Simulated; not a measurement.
One composition, many first guesses: BiCl3. Multiplicity 1 throughout.

Each start was first relaxed at a cheaper level, as named. Atoms are numbered as in the pre-relaxed start A:

```xyz
4

Bi    -0.0001     0.0000     0.0000
Cl     2.5080     0.0000     0.0000
Cl    -1.2540     2.1721     0.0000
Cl    -1.2540    -2.1721     0.0000
```
Charge 0, spin multiplicity 1.

The numbers are results of frozen-core MP2/def2-TZVP with def2 ECPs, restricted as run, not measurements.

```csv
,start,first stationary point,final structure,point group,ΔE (kcal/mol)
A,trigonal planar; pre-relaxed with PBE0-D3(BJ)/def2-TZVP with def2 ECPs,first-order saddle (D3h; trigonal planar; against the end: Bi–Cl 2.49 against 2.42 Å; sorted bond angles differing by up to 22°),"same bonds, pyramidal, angles summing to 293°",C3v,0.0
B,T-shaped; pre-relaxed with PBE0-D3(BJ)/def2-TZVP with def2 ECPs,first-order saddle (D3h; trigonal planar; against the end: Bi–Cl 2.49 against 2.42 Å; sorted bond angles differing by up to 22°),"same bonds, pyramidal, angles summing to 293°",C3v,0.0
C,trigonal pyramidal; pre-relaxed with PBE0-D3(BJ)/def2-TZVP with def2 ECPs,minimum,"same bonds, pyramidal, angles summing to 294°",C3v,0.0
```

A symmetric start tends to keep its symmetry and may stop on a saddle point; such points were followed down their imaginary modes. ΔE is the electronic energy of the final structure above the lowest one found. Bonds are judged by distance (1.2 times the sum of covalent radii, 1.32 for bridging hydrogen, 1.5 where pieces are held stiffly; atoms across a flat four-ring of two O, N, S or halogen bridges, and doubly bridged s-block atoms, are not joined). A few starts can't show that the lowest structure is among them.
Spin–orbit coupling is left out, which matters for heavy atoms.
